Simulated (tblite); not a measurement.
C2H8N2OSi2.
Bonds: C1–O2, O2–Si3, Si3–N4, N4–Si5, Si5–C6, C6–N7 (triple). Hydrogens: H8, H9, H10 on C1; H11, H12 on Si3; H13 on N4; H14, H15 on Si5.

Computed with GFN2-xTB (tblite), gas phase: nudged elastic band of 9 images (0 to 8), spring 0.2 eV/Å², climbing image at the end, force threshold 0.05 eV/Å. The top image wasn't refined or checked by frequencies; at this threshold it can lie a kcal/mol or more above the true saddle point of the method.

The band describes a rotation about Si3–O2 (oxygen-bound silicon, silyl ether oxygen), followed by the dihedral N4–Si3–O2–C1, from the optimised start (180°) to a second optimised geometry at -61°.

**Question.** Give the energy profile along the converged band.

**Answer.** 
```tsv
image	dihedral (°)	E (eV)	Si3–O2 (Å)	N4···C1 (Å)	largest true force (eV/Å)
0	180	0.000	1.617	3.95	0.01
1	-167	0.012	1.618	3.95	0.03
2	-152	0.042	1.618	3.92	0.05
3	-134	0.081	1.618	3.86	0.05
4	-111	0.102	1.618	3.77	0.04
5	-91	0.093	1.617	3.65	0.04
6	-75	0.078	1.618	3.51	0.05
7	-63	0.074	1.619	3.37	0.05
8	-61	0.061	1.616	3.45	0.01
```

Barriers of this band. The top is image 4 at -111°: 0.102 eV forward and 0.041 eV back; the end lies 0.061 eV above the start. The central bond is 0.001 Å longer at the top than at the start.

**Question.** What rate follows at 350 K for crossing this barrier forward?

**Answer.** Taking the electronic barrier for the free energy of activation (no zero-point or entropy terms, transmission 1), rate = (kT/h)·exp(−ΔE/kT) ≈ 2 × 10^11 s⁻¹, whose inverse is 4 × 10^-12 s. An error of 1 kcal/mol in the barrier changes this by a factor of 4, and the method and the loose band can each miss by that much or more. The barrier is only 3.4 kT, where transition-state theory is rough.

**Question.** How would the two end points share their population at 350 K, from these energies alone?

**Answer.** exp(−ΔE/kT) with ΔE = 0.061 eV gives 0.13 for the higher one (end) against 1 for the lower, without vibrational, rotational or degeneracy terms. GFN2-xTB can put conformers this close in the wrong order.

**Question.** How long is the path, and how are the images spaced?

**Answer.** Cartesian distances between aligned neighbours (all atoms, Å): 0.58, 0.56, 0.56, 0.58, 0.56, 0.58, 0.58, 0.48; the sum is 4.47 Å, and the top lies 51 % of the way along.

What follows is the cost of the whole band run. Hardware: one thread, Arm Neoverse V1 (aarch64), on a shared host. Cost: 4.6 s wall, 0.25 GiB resident at most.
